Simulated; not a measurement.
Problem. Mt, configuration [Hg] 5f14 6p5 6d7 7s2 6f1 (a chosen configuration; the ground configuration is not known). Method: Dirac Kohn-Sham, revPBE, spin-unpolarised, spherical densities, point nucleus; open shells fill j = l - 1/2 first; computed with a radial shooting solver on a logarithmic mesh with Libxc functionals. Some entries of the table are withheld. Estimate them.

| orbital | occ. | eigenvalue (hartree) | <r> (bohr) | <r^2> (bohr^2) |
|---|---|---|---|---|
| 1s1/2 | 2 | -6576.335 | 0.01026 | 0.0001530 |
| 2s1/2 | 2 | -1318.832 | 0.04220 | 0.002190 |
| 2p1/2 | 2 | -1276.192 | 0.03314 | 0.001439 |
| 2p3/2 | 4 | -933.0571 | 0.04606 | 0.002592 |
| 3s1/2 | 2 | -350.4468 | 0.1116 | (1) |
| 3p1/2 | 2 | -331.5597 | 0.1037 | 0.01274 |
| 3p3/2 | 4 | -249.0697 | 0.1268 | 0.01874 |
| 3d3/2 | 4 | -222.2209 | 0.1082 | 0.01375 |
| 3d5/2 | 6 | -207.7209 | 0.1145 | 0.01528 |
| 4s1/2 | 2 | -98.57473 | 0.2398 | 0.06519 |
| 4p1/2 | 2 | -89.76593 | 0.2362 | (2) |
| 4p3/2 | 4 | -66.52994 | 0.2786 | (3) |
| 4d3/2 | 4 | -53.58562 | 0.2704 | 0.08422 |
| 4d5/2 | 6 | -49.74611 | 0.2818 | 0.09125 |
| 4f5/2 | 6 | -32.72828 | 0.2616 | 0.07907 |
| 4f7/2 | 8 | -31.61222 | 0.2669 | 0.08218 |
| 5s1/2 | 2 | -24.95931 | 0.4778 | 0.2556 |
| 5p1/2 | 2 | (4) | 0.4882 | 0.2681 |
| 5p3/2 | 4 | (5) | 0.5732 | 0.3688 |
| 5d3/2 | 4 | -9.36984 | 0.6109 | 0.4232 |
| 5d5/2 | 6 | -8.44289 | 0.6371 | 0.4601 |
| 6s1/2 | 2 | -4.48629 | 0.9962 | 1.106 |
| 6p1/2 | 2 | -3.19968 | 1.076 | (6) |
| 5f5/2 | 6 | -2.28238 | 0.7660 | (7) |
| 5f7/2 | 8 | -2.10131 | 0.7851 | (8) |
| 6p3/2 | 3 | -1.94645 | 1.317 | (9) |
| 6d3/2 | 4 | -0.57020 | 1.779 | 3.655 |
| 7s1/2 | 2 | -0.54882 | 2.492 | 6.977 |
| 6d5/2 | 3 | -0.47790 | 1.909 | 4.224 |
| 6f5/2 | 1 | -0.01631 | 17.03 | 314.7 |
| 6f7/2 | 0 | -0.01631 | 17.03 | 314.7 |

Solution. 
(1) 3s1/2 <r^2> (bohr^2): 0.01444
(2) 4p1/2 <r^2> (bohr^2): 0.06379
(3) 4p3/2 <r^2> (bohr^2): 0.08824
(4) 5p1/2 eigenvalue (hartree): -21.16563
(5) 5p3/2 eigenvalue (hartree): -14.68033
(6) 6p1/2 <r^2> (bohr^2): 1.297
(7) 5f5/2 <r^2> (bohr^2): 0.6867
(8) 5f7/2 <r^2> (bohr^2): 0.7222
(9) 6p3/2 <r^2> (bohr^2): 1.946

Time and hardware: the calculation behind this took 0.3 s of wall time on one thread (processor not recorded).
